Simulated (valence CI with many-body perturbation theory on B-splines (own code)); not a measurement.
## Hyperfine factors and g values of Es16+

Method: relativistic CI+MBPT: five valence electrons over a frozen Dirac-Fock core [Xe] 4f14 5d10, a basis of 7 s, 7 p, 7 d, 7 f, 4 g, 2 h functions for each j, with the one-electron correlation potential Σ1 (screened to all orders), the two-electron term Σ2, the three-electron term Σ3, Breit, model QED; selected single and double excitations, second order for the rest (own B-spline code, finite nucleus).

No measured levels were compared; by estimate terms of the open shell hold to a few per cent of their energy, and close levels can change places; configurations with another count of f electrons can be misplaced by thousands of cm⁻¹. Core correlation moves these levels by up to 15000 cm⁻¹, and in measured spectra 5 to 20 % of such shifts remained as error; rates that hang on mixing are uncertain with them. Among the levels kept, up to 660 cm⁻¹ of a level comes from second order outside the variational space, and about a tenth of that is noise between levels of different J, which matters for small intervals. The lowest computed level is not the ground level that NIST lists (°, for many ions itself from theory). Only levels of the ground parity were solved; by the run's estimate the other parity begins above the list, which can be wrong where configurations are misplaced.

A/g_I is the dipole constant over the nuclear g factor μ/I (μ in nuclear magnetons, uniformly magnetised nucleus), B/Q the quadrupole constant per barn. Both hold the static response of the core; the bare values leave it out. Large factors of s and p1/2 electrons are usually good to 5 to 10 %; those of open d and f shells near neutrality can be off by tens of per cent, and small factors of p3/2, d and f electrons come from cancelling terms and can be off by a factor of two or in sign, in half-filled shells by more. B is blank for J = 1/2, where it vanishes, and for nearly pure S terms. Energies count from the lowest level.

Levels are named by their leading jj configuration (3d3/2^4 stands for four electrons in 3d with j = 3/2), which in mixed levels can hold well under half, so a name can repeat and another be missing. Letters in brackets count levels of one name in rising energy.

| Level | E (cm⁻¹) | g | A/g_I (MHz) | A/g_I bare | B/Q (MHz/b) | B/Q bare |
| --- | --- | --- | --- | --- | --- | --- |
| (5f5/2^2 6s^2 6p1/2) J=9/2 | 0.0 | 0.812 | 21100 | 20100 | 2040 | 1590 |
| (5f5/2^2 6s^2 6p1/2) J=5/2 | 6680 | 0.794 | 22000 | 21000 | 720 | 727 |
| (5f5/2^3 6s^2) J=9/2 | 12008 | 0.807 | 4120 | 4040 | 1010 | 660 |
| (5f5/2^2 6s^2 6p1/2) J=3/2 | 12432 | 0.804 | -22400 | -21100 | -236 | -325 |
| (5f5/2^2 6s^2 6p1/2) J=7/2 | 14882 | 0.847 | -18100 | -16800 | 370 | -146 |
| (5f5/2 6s^2 6p1/2^2) J=5/2 | 21951 | 0.775 | 17700 | 16700 | -1370 | -1500 |
| (5f5/2 5f7/2 6s^2 6p1/2) J=11/2 [a] | 25001 | 0.996 | 12300 | 12000 | 828 | 442 |
| (5f5/2 5f7/2 6s^2 6p1/2) J=9/2 [a] | 28391 | 1.031 | -293 | 177 | 376 | -250 |
| (5f5/2 5f7/2 6s^2 6p1/2) J=7/2 [a] | 28855 | 1.049 | 3820 | 4090 | -481 | -515 |
| (5f5/2^2 5f7/2 6s^2) J=11/2 | 31064 | 0.980 | 6560 | 6530 | 1530 | 651 |
| (5f5/2 5f7/2 6s^2 6p1/2) J=5/2 | 31950 | 1.127 | -15900 | -14500 | -213 | -216 |
| (5f5/2 5f7/2 6s^2 6p1/2) J=9/2 [b] | 33301 | 1.021 | 619 | 1000 | -62.1 | -238 |
| (5f5/2 5f7/2 6s^2 6p1/2) J=3/2 [a] | 33413 | 1.238 | -13000 | -11700 | -436 | -352 |
| (5f5/2 5f7/2 6s^2 6p1/2) J=7/2 [b] | 34386 | 1.064 | 5550 | 5600 | 1050 | 851 |
| (5f5/2^2 5f7/2 6s^2) J=3/2 [a] | 38717 | 0.777 | -5950 | -6050 | -658 | -331 |
| (5f5/2^2 5f7/2 6s^2) J=13/2 | 39447 | 1.047 | 4530 | 4780 | 2240 | 1420 |
| (5f5/2^3 6s^2) J=5/2 | 42403 | 0.861 | 1550 | 1630 | 728 | 553 |
| (5f5/2 5f7/2 6s^2 6p1/2) J=11/2 [b] | 42527 | 1.138 | -10000 | -8820 | 1560 | 650 |
| (5f5/2^2 6s^2 6p1/2) J=1/2 | 43305 | 0.675 | 179000 | 169000 |  |  |
| (5f5/2 5f7/2 6s^2 6p1/2) J=13/2 | 45860 | 1.092 | 12000 | 11900 | 1010 | -342 |
| (5f5/2^2 5f7/2 6s^2) J=9/2 [a] | 46311 | 1.052 | 7790 | 7900 | -525 | -456 |
| (5f5/2^2 5f7/2 6s^2) J=7/2 [a] | 46572 | 1.094 | -3370 | -2710 | -2760 | -2540 |
| (5f5/2^2 5f7/2 6s^2) J=5/2 [a] | 47956 | 0.949 | 8320 | 8030 | -1610 | -1110 |
| (5f5/2^2 5f7/2 6s^2) J=5/2 [b] | 48273 | 1.014 | 17100 | 16600 | -160 | -2.89 |
| (5f5/2 5f7/2 6s^2 6p1/2) J=3/2 [b] | 49374 | 1.165 | 17100 | 16800 | -573 | -419 |
| (5f5/2^2 5f7/2 6s^2) J=7/2 [b] | 50515 | 1.161 | 869 | 1500 | -571 | -737 |
| (5f5/2^2 5f7/2 6s^2) J=15/2 [a] | 50599 | 1.121 | 1120 | 1770 | 3740 | 2440 |
| (5f5/2 5f7/2 6s^2 6p1/2) J=1/2 | 51770 | 1.596 | -56800 | -52900 |  |  |
| (5f5/2 5f7/2^2 6s^2) J=13/2 [a] | 54064 | 1.033 | 5890 | 5850 | 2670 | 1810 |
| (5f5/2^2 5f7/2 6s^2) J=7/2 [c] | 54791 | 1.060 | 865 | 1170 | 1360 | 865 |
| (5f5/2 5f7/2^2 6s^2) J=9/2 [a] | 55875 | 1.053 | 9810 | 9610 | -659 | -638 |
| (5f7/2^2 6s^2 6p1/2) J=11/2 | 57837 | 1.069 | -8000 | -7230 | 2160 | 1070 |
| (5f5/2^2 5f7/2 6s^2) J=3/2 [b] | 58631 | 1.227 | -7970 | -6650 | -631 | -263 |
| (5f5/2^2 5f7/2 6s^2) J=1/2 | 59410 | 0.500 | 4190 | 4710 |  |  |
| (5f5/2 5f7/2^2 6s^2) J=3/2 | 60976 | 1.182 | -1460 | -854 | -33.0 | 112 |
| (5f7/2^2 6s^2 6p1/2) J=7/2 | 61062 | 1.155 | -15100 | -13800 | -430 | -368 |
| (5f5/2^2 5f7/2 6s^2) J=9/2 [b] | 62753 | 1.157 | 3780 | 4190 | 1780 | 1190 |
| (5f7/2^2 6s^2 6p1/2) J=5/2 | 63773 | 1.066 | 16600 | 16100 | -532 | -245 |
| (5f5/2 5f7/2^2 6s^2) J=11/2 [a] | 65670 | 1.126 | -1070 | -466 | 842 | 231 |
| (5f5/2^2 5f7/2 6s^2) J=15/2 [b] | 67028 | 1.045 | 1270 | 1590 | 5310 | 3720 |

Run time: the calculation behind this needed 13 min (wall time) on one thread of AMD EPYC 9R14 (Zen 4). The host was shared, so the time is rough.
